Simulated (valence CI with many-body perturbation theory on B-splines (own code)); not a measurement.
## Bk¹⁵⁺: electric-dipole lines

Computed by relativistic CI+MBPT: four valence electrons over a frozen Dirac-Fock core [Xe] 4f14 5d10, a basis of 8 s, 8 p, 9 d, 9 f, 6 g, 3 h, 2 i functions for each j, with the one-electron correlation potential Σ1, the two-electron term Σ2, the three-electron term Σ3, Breit, model QED; selected CI, second order for the rest (own B-spline code, finite nucleus).

No measured levels were compared; by estimate terms of the open shell hold to a few per cent of their energy, and close levels can change places; configurations with another count of f electrons can be misplaced by thousands of cm⁻¹. Core correlation moves these levels by up to 31000 cm⁻¹, and in measured spectra 5 to 20 % of such shifts remained as error; rates that hang on mixing are uncertain with them.

Lines 201 to 226 of 226 in falling wavelength, among levels below 315470 cm⁻¹, chosen from the strongest by gf and those to the six lowest levels. Wavelengths and rates use the calculated energies, so an error of 2000 cm⁻¹ moves a line at 374.4 Å by 0.75 % and its rate by three times that or more. Electric multipoles are in the length gauge, E1 and E2 with the static RPA response of the core. Weak lines are less certain than strong ones. Lines between different terms over intervals too small for the method are left out, as are lines whose strength nearly cancels. Where a level lies close to another of its J and parity, the split of strength between their lines is uncertain. The highest levels of a list are the least certain.

Levels are named by their leading jj configuration (3d3/2^4 stands for four electrons in 3d with j = 3/2), which in mixed levels can hold well under half, so a name can repeat and another be missing. Letters in brackets count levels of one name in rising energy.

| λ vac (Å) | Upper | Lower | A (s⁻¹) | log gf | Branch % |
| --- | --- | --- | --- | --- | --- |
| 374.4 | (5f5/2 5f7/2 6s 6p1/2) J=3 [d] | (5f7/2 6s^2 6p1/2) J=3 | 3.02e+07 | -2.35 | 1.2 |
| 373.6 | (5f5/2 5f7/2 6s 6p1/2) J=2 [a] | (5f5/2 6s^2 6p1/2) J=3 | 4.08e+06 | -3.37 | 0.8 |
| 372.4 | (5f7/2^2 6s 6p1/2) J=2 | (5f7/2 6s^2 6p1/2) J=3 | 7.02e+06 | -3.14 | 0.6 |
| 371.7 | (5f5/2 5f7/2 6s 6p1/2) J=3 [b] | (5f5/2 6s^2 6p1/2) J=2 | 3.11e+07 | -2.35 | 1.3 |
| 370.0 | (5f7/2^2 6s 6p1/2) J=5 | (5f7/2 6s^2 6p1/2) J=4 | 8.80e+06 | -2.70 | 0.4 |
| 368.7 | (5f5/2 5f7/2 6s 6p1/2) J=4 [c] | (5f5/2 6s^2 6p1/2) J=3 | 2.47e+07 | -2.34 | 2.0 |
| 366.1 | (5f5/2 5f7/2 6s 6p1/2) J=2 [b] | (5f5/2 6s^2 6p1/2) J=2 | 1.23e+06 | -3.91 | 0.1 |
| 364.2 | (5f5/2 5f7/2 6s 6p1/2) J=4 [d] | (5f5/2 6s^2 6p1/2) J=3 | 1.56e+07 | -2.55 | 1.2 |
| 364.1 | (5f5/2^2 6s 6p1/2) J=1 [b] | (5f5/2 6s^2 6p1/2) J=2 | 1.44e+07 | -3.07 | 0.7 |
| 363.0 | (5f5/2 5f7/2 6s 6p1/2) J=2 [c] | (5f5/2 6s^2 6p1/2) J=2 | 1.31e+06 | -3.89 | 0.1 |
| 362.8 | (5f5/2 5f7/2 6s 6p1/2) J=3 [c] | (5f5/2 6s^2 6p1/2) J=2 | 4.15e+07 | -2.24 | 1.7 |
| 362.2 | (5f5/2^2 6s 6p1/2) J=1 [a] | (6s^2 6p1/2^2) J=0 | 2.50e+07 | -2.83 | 1.2 |
| 361.4 | (5f5/2 5f7/2 6s 6p1/2) J=3 [b] | (5f5/2 6s^2 6p1/2) J=3 | 5.16e+05 | -4.15 | 0.0 |
| 360.6 | (5f5/2 5f7/2 6s 6p1/2) J=4 [e] | (5f5/2 6s^2 6p1/2) J=3 | 4.60e+06 | -3.09 | 0.4 |
| 357.3 | (5f5/2 5f7/2 6s 6p1/2) J=1 [b] | (5f5/2 6s^2 6p1/2) J=2 | 1.40e+06 | -4.09 | 0.1 |
| 356.0 | (5f5/2 5f7/2 6s 6p1/2) J=2 [b] | (5f5/2 6s^2 6p1/2) J=3 | 1.37e+06 | -3.89 | 0.1 |
| 355.7 | (5f5/2 5f7/2 6s 6p1/2) J=4 [f] | (5f5/2 6s^2 6p1/2) J=3 | 3.44e+07 | -2.23 | 1.9 |
| 355.1 | (5f5/2 5f7/2 6s 6p1/2) J=3 [d] | (5f5/2 6s^2 6p1/2) J=2 | 1.27e+05 | -4.77 | 0.0 |
| 353.7 | (5f7/2^2 6s 6p1/2) J=4 | (5f5/2 6s^2 6p1/2) J=3 | 3.62e+06 | -3.21 | 0.3 |
| 353.4 | (5f7/2^2 6s 6p1/2) J=2 | (5f5/2 6s^2 6p1/2) J=2 | 8.90e+06 | -3.08 | 0.7 |
| 353.1 | (5f5/2 5f7/2 6s 6p1/2) J=2 [c] | (5f5/2 6s^2 6p1/2) J=3 | 5.69e+05 | -4.27 | 0.0 |
| 353.0 | (5f5/2 5f7/2 6s 6p1/2) J=3 [c] | (5f5/2 6s^2 6p1/2) J=3 | 1.09e+08 | -1.85 | 4.6 |
| 345.7 | (5f5/2 5f7/2 6s 6p1/2) J=3 [d] | (5f5/2 6s^2 6p1/2) J=3 | 5.55e+02 | -7.16 | 0.0 |
| 340.1 | (5f5/2 5f7/2 6s 6p1/2) J=1 [a] | (6s^2 6p1/2^2) J=0 | 5.63e+06 | -3.53 | 1.5 |
| 330.5 | (5f5/2^2 6s 6p1/2) J=1 [b] | (6s^2 6p1/2^2) J=0 | 6.51e+07 | -2.50 | 3.0 |
| 324.9 | (5f5/2 5f7/2 6s 6p1/2) J=1 [b] | (6s^2 6p1/2^2) J=0 | 1.22e+08 | -2.24 | 6.3 |

**Question.** How does gf follow from A for the line at 330.5 Å?

**Answer.** gf = 1.4992 × (2J+1)_upper × A / σ², with σ = 302573 cm⁻¹ and 2J+1 = 3: gf = 0.00320.

Cost: the run behind this took 15 min of wall time on one thread of Arm Neoverse N1. The host was shared with other jobs, which can slow a run.
